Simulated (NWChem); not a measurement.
AlH4SF; SMILES of its parts S.[F][AlH2]

```xyz
7

Al    -0.6840    -0.9682     0.0163
H     -1.5447    -0.9272     1.3525
H     -1.3209    -0.9096    -1.4392
F      0.8369    -1.6619     0.1338
S      0.0885     1.5164     0.0959
H      0.9271     1.4315     1.1498
H      1.0863     1.4469    -0.8099
```
Atoms are numbered in this order, from 1.

All runs: NWChem. Pople sets run with spherical d functions. Geometry: optimised at B3LYP/6-31G* (spherical d). Core excitations by TDA in a window of 1s orbitals, non-relativistic and unshifted: absolute energies depend strongly on the exact-exchange share.

Question: What does the run give for S K edge, BHandHLYP/6-311G**? Quantities: first 1s excitation (eV); dipole oscillator strength of the first; first state with f > 0.002 (eV); dipole oscillator strength of that state.

Answer: The first 1s excitation (eV) is 2446.3. The dipole oscillator strength of the first is 0.0065 and the first state with f > 0.002 (eV) is 2446.3. The dipole oscillator strength of that state comes out as 0.0065.
